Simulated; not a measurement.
A set of 12 reactions (ligand exchange), with CCSD(T)/CBS values in kJ/mol:

| reaction | ΔE |
| --- | --- |
| `[F][Al]([F])[S][AlH2]` + CH₃NH₂ → `C[NH][Al]([F])[F]` + `[AlH2][SH]` | 47.0 |
| `FBCF` + `[NH2][GeH2][OH]` → `[NH2][GeH2][O]BF` + `CF` | -168.5 |
| `F[SiH2]C=S` + `C=N` → `C=N[SiH2]F` + `C=S` | -48.9 |
| `C[SiH2][SiH](F)Cl` + HCl → `F[SiH](Cl)Cl` + `C[SiH3]` | -106.1 |
| `B/C=C/CO` + `CC(N)O` → `BNC(C)O` + `C=CCO` | -126.9 |
| `C[SiH2][AlH][AlH2]` + H₂Se → `[AlH2][AlH][SeH]` + `C[SiH3]` | -134.2 |
| `C/C([SiH3])=N\[SiH3]` + HBr → `[SiH3]Br` + `C/C=N\[SiH3]` | -108.5 |
| `B[SiH2]BO` + `C[SiH](O)Br` → `BO[SiH](C)Br` + `OB[SiH3]` | -152.8 |
| `NBS` + `CBN` → `CBNBN` + H₂S | -10.8 |
| `[OH][GeH2][GeH2][F]` + `BCS` → `BC[S][GeH2][F]` + `[OH][GeH3]` | -38.2 |
| `N[SiH2][Ga]([F])[SiH3]` + `N[SiH](N)O` → `N[SiH2]N[SiH](N)O` + `[F][GaH][SiH3]` | -72.4 |
| `BC(F)([SiH3])[SiH3]` + `N=C[O][AlH2]` → `[AlH2][O]/C=N\[SiH3]` + `BC(F)[SiH3]` | -35.7 |

Gas-phase electronic energies from the program, PBE0-D4/def2-TZVP geometries. CBS: MP2 limit from def2 TZ/QZ plus the TZ coupled-cluster correction, frozen cores. This one scheme is used for every species. Double bonds are as drawn, so ΔE can hold a change between cis and trans. Functionals use def2-TZVPP. B3LYP here is the variant with VWN-RPA as its local correlation; programs differ in this. For Br, Ga, Ge, Se outer-core shells are correlated without core-valence functions, which leaves a few kJ/mol of doubt a bond. Scalar relativity is left out up to krypton. One conformer a species, not always the lowest. Close contacts that the SMILES don't draw, and that count in the energies: Al···F 1.99 Å in `[F][Al]([F])[S][AlH2]`.

Give the mean, mean absolute and largest difference (level minus CCSD(T)/CBS, kJ/mol) for: PBE-D4, r2SCAN-D4, PBE0-D4, B3LYP-D4, ωB97X-V, ωB97M-V, B2PLYP, PBE0, B3LYP, CCSD/def2-TZVPP, HF/def2-QZVPP, MP2/def2-QZVPP, SCS-MP2/def2-QZVPP, MP2/CBS(def2). (Best estimate.)

The program gave:
```json
{"level": "PBE-D4", "mean": "8.7", "mean absolute": "8.7", "largest": "16.3"}
{"level": "r2SCAN-D4", "mean": "1.8", "mean absolute": "2.7", "largest": "6.1"}
{"level": "PBE0-D4", "mean": "5.1", "mean absolute": "5.1", "largest": "10.8"}
{"level": "B3LYP-D4", "mean": "-0.5", "mean absolute": "4.1", "largest": "-11.6"}
{"level": "ωB97X-V", "mean": "0.3", "mean absolute": "1.9", "largest": "4.8"}
{"level": "ωB97M-V", "mean": "-1.3", "mean absolute": "2.1", "largest": "-5.5"}
{"level": "B2PLYP", "mean": "-2.8", "mean absolute": "3.8", "largest": "-9.2"}
{"level": "PBE0", "mean": "4.8", "mean absolute": "5.8", "largest": "12.6"}
{"level": "B3LYP", "mean": "-1.0", "mean absolute": "5.3", "largest": "-13.8"}
{"level": "CCSD/def2-TZVPP", "mean": "-1.7", "mean absolute": "2.7", "largest": "-7.8"}
{"level": "HF/def2-QZVPP", "mean": "-11.4", "mean absolute": "12.8", "largest": "-19.6"}
{"level": "MP2/def2-QZVPP", "mean": "-4.2", "mean absolute": "4.7", "largest": "-10.1"}
{"level": "SCS-MP2/def2-QZVPP", "mean": "-4.8", "mean absolute": "5.0", "largest": "-9.0"}
{"level": "MP2/CBS(def2)", "mean": "-3.8", "mean absolute": "4.8", "largest": "-11.8"}
```

The largest T1 diagnostic in the set is 0.016, for `C=S` (customary mark 0.02).

CCSD(T)/CBS is a level of theory with its own doubt, and the functionals carry their triple-zeta basis error, so these figures describe this set and don't rank the functionals.

Wall times of runs on species here (2 to 15 atoms): PBE-D4/def2-TZVPP single point (47 runs), 0.2 to 7.5 s each on 2 to 4 threads, plus one NVIDIA H100 GPU for 2 of the runs; B3LYP-D4/def2-TZVPP single point (47 runs), 0.25 to 9.5 s each on 2 to 4 threads, plus one NVIDIA H100 GPU for 2 of the runs; B97M-V/def2-TZVPP single point (37 runs), 0.55 to 13 s each on 2 to 4 threads; MP2/def2-QZVPP single point (35 runs), 4.9 to 37 s each on 2 to 4 threads, plus one NVIDIA H100 GPU for 2 of the runs; PBE0-D4/def2-TZVP relaxation (47 runs), 0.6 s to 2 min each on 2 to 4 threads, plus one NVIDIA H100 GPU for 2 of the runs; PBE0-D4/def2-TZVP vibrational analysis (37 runs), 1.5 s to 3.8 min each on 2 to 4 threads. They ran on various AMD EPYC, Arm Neoverse and Intel Xeon processors (where recorded). Some hosts and some GPUs were shared, so the times are rough. The program was a development build.
